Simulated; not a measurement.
All-electron atom: Ar3+ in [Ne] 3s2 3p1 4s2 (not the ground configuration).

Calculated with a radial shooting solver on a logarithmic mesh with Libxc functionals: non-relativistic Kohn-Sham, PBEsol, spin-polarised, spherical densities, point nucleus; open shells are filled with parallel spins first.

Energy parts (hartree):
| part | energy |
|---|---|
| total | -521.10675 |
| kinetic | 520.54040 |
| electron-nucleus | -1208.17663 |
| Hartree | 194.43685 |
| exchange-correlation | -27.90738 |

Orbitals (lengths in bohr, moments of r in powers of bohr; r(max) is where P^2 peaks; r(90%) holds 90 % of the orbital's charge):
\begin{tabular}{lrrrrrr}
orbital & occ. & eigenvalue (hartree) & <r> & <1/r> & r(90%) & r(max) \\ \hline
1s up & 1 & -116.5993 & 0.08628 & 17.53 & 0.154 & 0.05659 \\
1s down & 1 & -116.5881 & 0.08627 & 17.53 & 0.154 & 0.05659 \\
2s up & 1 & -13.28120 & 0.4152 & 3.534 & 0.648 & 0.3403 \\
2s down & 1 & -13.27025 & 0.4150 & 3.535 & 0.647 & 0.3404 \\
2p up & 3 & -10.92416 & 0.3754 & 3.458 & 0.621 & 0.2806 \\
2p down & 3 & -10.90924 & 0.3752 & 3.458 & 0.620 & 0.2808 \\
3s up & 1 & -2.88444 & 1.239 & 1.129 & 1.82 & 1.106 \\
3s down & 1 & -2.80801 & 1.243 & 1.127 & 1.84 & 1.104 \\
3p up & 1 & -2.29706 & 1.309 & 1.042 & 1.97 & 1.148 \\
3p down & 0 & -2.22352 & 1.317 & 1.037 & 1.99 & 1.148 \\
4s up & 1 & -0.98956 & 2.856 & 0.4770 & 4.06 & 2.708 \\
4s down & 1 & -0.98171 & 2.881 & 0.4718 & 4.09 & 2.732 \\
\end{tabular}

The highest occupied level is 4s down at -26.714 eV. The configuration is held as typed, so some empty levels lie below it. Virial ratio -V/T = 2.00109. The spin density at the nucleus is -0.0555 e/bohr^3 (1s -0.2094, 2s 0.0227, 3s 0.0210, 4s 0.1102), a Fermi contact field of -2.91 T. The electron density at the nucleus is 3858 e/bohr^3. The density falls to 0.001 e/bohr^3 at r = 4.30 bohr. Spin moment in Bohr magnetons: 1.

Timing: the run behind this took 0.11 s of wall time on one thread (processor not recorded).
